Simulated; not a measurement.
Task: These are the eigenvalues of the occupied orbitals of an atom or ion with whole-number occupations (eV). Method: Dirac Kohn-Sham, LDA (Slater exchange, VWN5 correlation), spin-unpolarised, spherical densities, finite nucleus; Fermi nuclear charge, rms radius of each element as measured or else 0.836 A^(1/3) + 0.57 fm; computed with a radial shooting solver on a logarithmic mesh with Libxc functionals.

1s1/2: -109591.6
2s1/2: -20310.37
2p1/2: -19595.01
2p3/2: -16165.96
3s1/2: -5095.055
3p1/2: -4764.998
3p3/2: -3979.797
3d3/2: -3443.682
3d5/2: -3282.373
4s1/2: -1285.756
4p1/2: -1137.311
4p3/2: -934.6998
4d3/2: -694.4899
4d5/2: -656.9936
4f5/2: -341.5503
4f7/2: -331.9909
5s1/2: -289.7799
5p1/2: -233.0112
5p3/2: -186.3673
5d3/2: -103.0567
5d5/2: -96.2415
6s1/2: -55.7422
6p1/2: -39.6376
6p3/2: -32.0387
6d3/2: -14.1894
5f5/2: -13.9766

Which element is it, and in what charge state? The configuration may be excited. Open shells, if any, fill j = l - 1/2 first.

Result: Z = 90, thorium, charge +2: Th2+ in [Rn] 5f1 6d1. The list shows which subshells hold electrons but not how many an open one holds; the 1s level, -4027.4 hartree, gives Z - s = 89.7 by -(Z - s)^2/2, which with screening and relativity narrows Z to a few neighbours, and the depths of the outer levels then fix element, charge and occupations together.

Time and hardware: the calculation behind this took 0.29 s of wall time on one thread (processor not recorded).
